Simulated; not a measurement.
Reactions of CH6AlGaO (`[CH3][AlH][O][GaH2]`).

Isolated molecules relaxed with PBE0-D4/def2-TZVP; ΔE leaves out vibrations. CCSD(T)/CBS adds triple-zeta CCSD(T) − MP2 to the extrapolated MP2 energy (def2 sets, frozen cores). This one scheme is used for every species, atoms too. For atomizations the MP2-based limit and the directly extrapolated one differ by several kJ/mol either way, and by 10 to 25 for some Ge, Se and Sn compounds, so smaller differences from it don't rank the levels. Functionals use def2-TZVPP. Open shells (•) are unrestricted, without spin–orbit coupling. Spin–orbit coupling would lower the free atoms: a little for Al, C, O; clearly for Ga. def2 core potentials past Kr. Bonds to Ga, I, Zn are less sure, by a few kJ/mol each and by 10 to 20 or more in all where they break to atoms, as the def2 sets lack core-valence functions. Scalar relativity is left out up to krypton. One conformer a species, not always the lowest. Close contacts that the SMILES don't draw, and that count in the energies: Ga···O 2.25 Å in `[OH][AlH][CH2][GaH2]`.

```csv
reaction,MP2/CBS(def2) (kJ/mol),ωB97M-V (kJ/mol),CCSD/CBS(def2) (kJ/mol)
`[CH3][AlH][O][GaH2]` + H₂ → `[AlH2][O][GaH2]` + CH₄,-18,-23,-26
`[CH3][AlH][O][GaH2]` + `O[SiH](F)F` → `[CH3][AlH][O][SiH](F)F` + `[OH][GaH2]`,-17,-17,-19
`[CH3][AlH][O][GaH2]` + HCl → `[CH3][AlH][Cl]` + `[OH][GaH2]`,-20,-20,-18
`[CH3][AlH][O][GaH2]` + `COC=N` → `CO/C=[N]/[GaH2]` + `[CH3][AlH][OH]`,39,43,44
`[CH3][AlH][O][GaH2]` → `[OH][AlH][CH2][GaH2]`,49,50,53
`[CH3][AlH][O][GaH2]` + `BO` → `B[O][AlH][CH3]` + `[OH][GaH2]`,12,11,11
`[CH3][AlH][O][GaH2]` + HI → `[CH3][AlH][I]` + `[OH][GaH2]`,-17,-7,-10
`[CH3][AlH][O][GaH2]` + `C[SiH2]O` → `[CH3][AlH][O][SiH2]C` + `[OH][GaH2]`,-12,-13,-13
`[CH3][AlH][O][GaH2]` + `[F][ZnH]` → `[F][Zn][GaH2]` + `[CH3][AlH][OH]`,30,26,24
`[CH3][AlH][O][GaH2]` → Al• + C• + Ga• + 6 H• + O•,3298,3246,3223
```

Give the CCSD(T)/CBS values in the same order. (Best estimate.)

The program gave: -22, -19, -18, 42, 49, 12, -11, -13, 25, 3261 kJ/mol.

Largest T1 diagnostic: 0.018, for Al•.

Wall-clock times of runs on species here (2 to 14 atoms): PBE0-D4/def2-TZVPP single point (21 runs), 0.05 to 3.9 s each; B97M-V/def2-TZVPP single point (19 runs), 0.15 to 19 s each; wB97M-V/def2-TZVPP single point (21 runs), 0.15 to 14 s each; PBE0-D4/def2-TZVP relaxation (21 runs), 0.15 s to 3.5 min each; CCSD(T)/def2-TZVPP single point (19 runs), 0.1 s to 3.1 min each; PBE0-D4/def2-TZVP vibrational analysis (19 runs), 0.15 s to 2.4 min each. They ran on 2 to 4 threads of various AMD EPYC, Arm Neoverse and Intel Xeon processors (where recorded). Some hosts were shared with other jobs. The program was a development build.
